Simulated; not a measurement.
Results of a calculation; reference values are marked as such.
Eu4+, 59 electrons, occupied as [Kr] 4d10 4f5 5s2 5p5 6p1 (not the ground configuration). Code: a radial shooting solver on a logarithmic mesh with Libxc functionals. Model: Dirac Kohn-Sham, BLYP, spin-unpolarised, spherical densities, point nucleus; open shells fill j = l - 1/2 first.

Normalised radial functions P(r) = r R(r) (large component), r in bohr:

| r | 5p1/2 | 4f7/2 |
|---|---|---|
| 0.001074 | 0.0033 | 0.0000 |
| 0.00125 | 0.0039 | 0.0000 |
| 0.001455 | 0.0047 | 0.0000 |
| 0.001694 | 0.0057 | 0.0000 |
| 0.001956 | 0.0068 | 0.0000 |
| 0.002278 | 0.0083 | 0.0000 |
| 0.002652 | 0.0101 | 0.0000 |
| 0.003087 | 0.0123 | 0.0000 |
| 0.003565 | 0.0149 | 0.0000 |
| 0.00415 | 0.0183 | 0.0000 |
| 0.004831 | 0.0226 | 0.0000 |
| 0.005624 | 0.0279 | 0.0000 |
| 0.006496 | 0.0340 | 0.0000 |
| 0.007562 | 0.0420 | 0.0000 |
| 0.008803 | 0.0518 | 0.0000 |
| 0.01025 | 0.0636 | 0.0000 |
| 0.01184 | 0.0770 | 0.0000 |
| 0.01378 | 0.0936 | 0.0001 |
| 0.01604 | 0.1129 | 0.0002 |
| 0.01867 | 0.1347 | 0.0003 |
| 0.02157 | 0.1571 | 0.0005 |
| 0.02511 | 0.1818 | 0.0008 |
| 0.02923 | 0.2058 | 0.0014 |
| 0.03403 | 0.2265 | 0.0024 |
| 0.0393 | 0.2401 | 0.0039 |
| 0.04575 | 0.2436 | 0.0065 |
| 0.05326 | 0.2313 | 0.0108 |
| 0.062 | 0.1981 | 0.0176 |
| 0.0716 | 0.1443 | 0.0276 |
| 0.08336 | 0.0632 | 0.0434 |
| 0.09704 | -0.0389 | 0.0671 |
| 0.113 | -0.1514 | 0.1014 |
| 0.1305 | -0.2516 | 0.1466 |
| 0.1519 | -0.3285 | 0.2108 |
| 0.1768 | -0.3512 | 0.2945 |
| 0.2058 | -0.2997 | 0.3985 |
| 0.2377 | -0.1772 | 0.5144 |
| 0.2768 | 0.0155 | 0.6498 |
| 0.3222 | 0.2351 | 0.7893 |
| 0.3751 | 0.4243 | 0.9198 |
| 0.4332 | 0.5200 | 1.0217 |
| 0.5043 | 0.4888 | 1.0916 |
| 0.5871 | 0.3099 | 1.1122 |
| 0.6834 | 0.0136 | 1.0812 |
| 0.7893 | -0.3175 | 1.0086 |
| 0.9189 | -0.6452 | 0.8964 |
| 1.07 | -0.8819 | 0.7605 |
| 1.245 | -0.9850 | 0.6141 |
| 1.438 | -0.9531 | 0.4767 |
| 1.674 | -0.8105 | 0.3433 |
| 1.949 | -0.6077 | 0.2302 |
| 2.269 | -0.4007 | 0.1423 |
| 2.621 | -0.2378 | 0.0826 |
| 3.051 | -0.1181 | 0.0416 |
| 3.552 | -0.0493 | 0.0183 |
| 4.135 | -0.0169 | 0.0069 |
| 4.775 | -0.0050 | 0.0023 |
| 5.559 | -0.0011 | 0.0006 |
| 6.471 | -0.0002 | 0.0001 |
| 7.534 | 0.0000 | 0.0000 |
| 8.7 | 0.0000 | 0.0000 |
| 10.13 | 0.0000 | 0.0000 |

5p1/2: eigenvalue -74.433 eV, 3 radial nodes at r = 0.0918, 0.274, 0.688 bohr, <r> = 1.43 bohr, 90 % of the charge inside 2.05 bohr. 4f7/2 (empty): eigenvalue -58.571 eV, 0 radial nodes, <r> = 0.817 bohr, 90 % of the charge inside 1.36 bohr.

Time and hardware: the run behind this took 0.16 s on one thread (processor not recorded).
